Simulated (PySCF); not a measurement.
C3H3BFNO, SMILES C1C=COB(F)N=1. Heavy atoms are numbered as in [F:1][B:2]1[N:3]=[CH:4][CH:5]=[CH:6][O:7]1. Hydrogens are named by the atom that carries them.

Coordinates come from a B3LYP-D3(BJ)/def2-SVP optimisation. The structure was generated by enumeration, and PubChem lists no compound with its InChIKey, so it may never have been made.

The numbers are results of PySCF with PBE/def2-TZVP, not measurements.

Atomic charges (e), one atom of each kind:

```csv
atom,meta-Löwdin,IAO,Löwdin,Mulliken
F1,-0.27,-0.30,0.36,-0.20
B2,0.50,0.60,-0.95,0.30
N3,-0.33,-0.40,0.22,-0.19
C4 (CH),0.07,0.06,-0.16,0.00
C5 (CH),-0.22,-0.26,-0.18,-0.17
C6 (CH),0.13,0.10,-0.18,0.08
O7,-0.28,-0.30,0.46,-0.19
H on C4,0.12,0.15,0.14,0.11
H on C5,0.14,0.17,0.15,0.13
H on C6,0.14,0.17,0.14,0.13
```

Computed Mayer and Wiberg (Löwdin basis) orders of the bonds:
```
bond   Mayer  Wiberg
-----  -----  ------
F1–B2   1.24    2.09
B2–N3   1.31    1.59
N3–C4   1.71    1.98
C4–C5   1.19    1.40
C5–C6   1.63    1.82
B2–O7   1.10    1.60
C6–O7   1.19    1.63
```
